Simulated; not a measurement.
Reactions of CHFO$_{2}$Si, SMILES `O=C1O[SiH]1F`.

Gas-phase electronic energies from the program, PBE0-D4/def2-TZVP geometries. CCSD(T)/CBS is the MP2 limit (def2-TZVPP, def2-QZVPP) plus CCSD(T) − MP2 in def2-TZVPP, frozen cores. This one scheme is used for every species, atoms too. No spin–orbit coupling; open shells (•) take unrestricted orbitals. Spin–orbit coupling would lower the free atoms: a little for C, F, O, Si. Elements past krypton have def2 core potentials. For Sn outer-core shells are correlated without core-valence functions, so the limit isn't a true one: a few kJ/mol of doubt a bond, and 10 to 20 or more in all where bonds break to atoms. One conformer a species, not always the lowest.

```tsv
reaction	MP2/CBS(def2) (kJ/mol)
`O=C1O[SiH]1F` + `C[SiH2]OC(F)F` → `O=C1O[SiH2]1` + `C[SiH2]OC(F)(F)F`	180
`O=C1O[SiH]1F` + H₂ → `O=C1O[SiH2]1` + H–F	127
`O=C1O[SiH]1F` + `C=[C](F)[SnH2][CH3]` → `O=C1O[Si]1(F)F` + `C=[CH][SnH2][CH3]`	-229
`O=C1O[SiH]1F` + `CC(C)OB(N)N` → `N[SiH]1OC1=O` + `CC(C)OB(N)F`	-6
`O=C1O[SiH]1F` → C• + F• + H• + 2 O• + Si•	2764
`O=C1O[SiH]1F` + NH₃ → `N[SiH]1OC1=O` + H–F	51
```

Q: Give the CCSD(T)/CBS values in the same order. (An estimate is asked.)

A: the program gave: 170, 121, -218, -9, 2620, 53 kJ/mol.

Largest T1 diagnostic: 0.019, for `O=C1O[SiH2]1`.

Wall times of runs on species here (2 to 16 atoms): CCSD(T)/def2-QZVPP single point (3 runs), 0.15 to 10 s each on 2 threads; PBE0-D4/def2-TZVP vibrational analysis (9 runs), 0.15 s to 2 min each on 2 to 4 threads, plus one NVIDIA H100 GPU for one of the runs. They ran on various AMD EPYC, Arm Neoverse and Intel Xeon processors (where recorded). Some hosts and some GPUs were shared with other jobs. The program was a development build.
